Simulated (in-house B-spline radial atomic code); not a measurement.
Configurations of Lr5+, with energies counted from [Rn] (5f5/2)6 (5f7/2)6. Level of theory: Dirac-Hartree-Fock, average of each configuration as written, Fermi nucleus of rms radius 5.94651 fm; calculated with a B-spline radial code for spherical atoms. Energies include first-order Breit, QED and recoil terms.

Occupations are held fixed; configurations that lie above the ionisation limit could autoionise.

```json
{"configuration": "[Xe] 4f14 5d10 (5f5/2)6 (5f7/2)6 6s2 (6p1/2)1 (6p3/2)4 7s1", "E - E(ref) (eV)": "59.262", "highest orbital": "7s1/2", "its <r> (bohr)": "2.479"}
{"configuration": "[Rn] (5f5/2)6 (5f7/2)5 (9d5/2)1", "E - E(ref) (eV)": "66.388", "highest orbital": "9d5/2", "its <r> (bohr)": "9.164"}
{"configuration": "[Xe] 4f14 (5d3/2)3 (5d5/2)6 (5f5/2)4 (5f7/2)8 6s2 6p6 (7d5/2)1", "E - E(ref) (eV)": "226.14", "highest orbital": "7d5/2", "its <r> (bohr)": "3.901"}
{"configuration": "[Xe] 4f14 (5d3/2)4 (5d5/2)5 (5f5/2)4 (5f7/2)8 6s2 6p6 (10p1/2)1", "E - E(ref) (eV)": "228.93", "highest orbital": "10p1/2", "its <r> (bohr)": "10.21"}
{"configuration": "[Xe] 4f14 (5d3/2)3 (5d5/2)6 (5f5/2)5 (5f7/2)7 6s2 6p6 (9g9/2)1", "E - E(ref) (eV)": "248.17", "highest orbital": "9g9/2", "its <r> (bohr)": "18.11"}
```

Question: Order these further configurations by energy, lowest first.
A. [Rn] (5f5/2)6 (5f7/2)5 (9g7/2)1
B. [Rn] (5f5/2)5 (5f7/2)6 (8d5/2)1
C. [Rn] (5f5/2)5 (5f7/2)7
D. [Rn] (5f5/2)3 (5f7/2)8 (7p3/2)1
E. [Rn] (5f5/2)4 (5f7/2)8

Answer: C (3.0008 eV), E (5.2502 eV), D (47.818 eV), B (64.287 eV), A (73.034 eV).

Question: How far above the reference does [Xe] (4f5/2)6 (4f7/2)7 5d10 (5f5/2)4 (5f7/2)8 6s2 6p6 (9p1/2)1 lie?

Answer: 722.61 eV; its least bound orbital is 9p1/2 with <r> = 7.226 bohr.

Timing: 12 timed runs behind this took 1.4 to 2 s of wall time each (median 1.6 s), on one thread (processor not recorded).
